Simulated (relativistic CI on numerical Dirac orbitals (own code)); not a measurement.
# Charge states of protactinium

These numbers are calculated, not measured: Dirac-Coulomb-Breit CI, separate exchange-only KLI orbitals for each configuration, model QED (radiative potential, 1s self-energy scaled to tabulated hydrogen-like ionisation energies), valence Slater integrals scaled by 0.9 (own radial code, finite nucleus).

Each species is treated in one configuration, given outside its closed core. Radial values are for the open shell of highest l, unscaled and averaged over j; ζ includes the Breit term. Labels give the leading LS character, summed over repeated terms.

| Ion | Configuration | Its lowest level | LS weight (%) | g_J | g√(J(J+1)) | Next level | E (cm⁻¹) | ζ (cm⁻¹) |
| --- | --- | --- | --- | --- | --- | --- | --- | --- |
| Pa | 5f2 6d 7s2 | 4K_11/2 | 73 | 0.817 | 4.89 | 4I_9/2 | 2901.4 | 1382 |
| Pa+ | 5f2 7s2 | 3H_4 | 91 | 0.819 | 3.66 | 3H_5 | 4205.6 | 1359 |
| Pa2+ | 5f2 6d | 4K_11/2 | 71 | 0.821 | 4.91 | 2H_9/2 | 2948.5 | 1342 |
| Pa3+ | 5f2 | 3H_4 | 91 | 0.818 | 3.66 | 3H_5 | 4183.3 | 1361 |
| Pa4+ | 5f | 2F°_5/2 | 100 | 0.856 | 2.53 | 2F°_7/2 | 5500.9 | 1565 |
| Pa5+ | 4f14 5d10 6s2 6p6 | 1S_0 | 100 |  | 0.00 |  |  |  |
| Pa6+ | 4f14 5d10 6s2 6p5 | 2P°_3/2 | 100 | 1.334 | 2.58 | 2P°_1/2 | 83916 | 55930 |
| Pa7+ | 4f14 5d10 6s2 6p4 | ? | ? | ? | ? | ? | ? | ? |
| Pa8+ | 4f14 5d10 6s2 6p3 | J = 3/2 (mixed) | 43 | 1.421 | 2.75 | 4S°_3/2 | 79758 | 61650 |
| Pa9+ | 4f14 5d10 6s2 6p2 | 3P_0 | 74 |  | 0.00 | 3P_1 | 85583 | 64580 |
| Pa10+ | 4f14 5d10 6s2 6p | 2P°_1/2 | 100 | 0.665 | 0.58 | 2P°_3/2 | 101340 | 67540 |
| Pa11+ | 4f14 5d10 6s2 | 1S_0 | 100 |  | 0.00 |  |  |  |
| Pa12+ | 4f14 5d10 6s | 2S_1/2 | 100 | 2.001 | 1.73 |  |  |  |
| Pa13+ | 4f14 5d10 | 1S_0 | 100 |  | 0.00 |  |  |  |
| Pa14+ | 4f14 5d9 | 2D_5/2 | 100 | 1.199 | 3.55 | 2D_3/2 | 64435 | 25740 |
| Pa15+ | 4f14 5d8 | 3F_4 | 90 | 1.223 | 5.47 | J = 2 (mixed) | 14045 | 26560 |
| Pa16+ | 4f14 5d7 | 4F_9/2 | 64 | 1.244 | 6.19 | J = 3/2 (mixed) | 19706 | 27380 |
| Pa17+ | 4f14 5d6 | J = 4 (mixed) | 40 | 1.289 | 5.77 | J = 2 (mixed) | 12066 | 28210 |
| Pa18+ | 4f14 5d5 | J = 5/2 (mixed) | 29 | 1.399 | 4.14 | J = 5/2 (mixed) | 50816 | 29050 |
| Pa19+ | 4f14 5d4 | 3P_0 | 58 |  | 0.00 | 5D_1 | 58609 | 29900 |
| Pa20+ | 4f14 5d3 | 4F_3/2 | 51 | 0.682 | 1.32 | 4F_5/2 | 62071 | 30750 |
| Pa21+ | 4f14 5d2 | 3F_2 | 76 | 0.757 | 1.85 | 3P_0 | 35304 | 31610 |
| Pa22+ | 4f14 5d | 2D_3/2 | 100 | 0.798 | 1.54 | 2D_5/2 | 81376 | 32480 |
| Pa23+ | 4f14 | 1S_0 | 100 |  | 0.00 |  |  |  |

Question: Fill in the row of Pa7+.

Answer: Its lowest level 3P_2; LS weight (%) 73; g_J 1.365; g√(J(J+1)) 3.34; Next level 1S_0; E (cm⁻¹) 17364; ζ (cm⁻¹) 58770.

With one configuration, terms of near-neutral atoms and ions can be 10 to 25 % off, and close levels can change places.

At low charge ζ of a weakly bound d or f electron comes out too small.

Timing: 24 timed runs behind this took 0.07 to 0.25 s of wall time each (median 0.09 s), on one thread (processor not recorded).
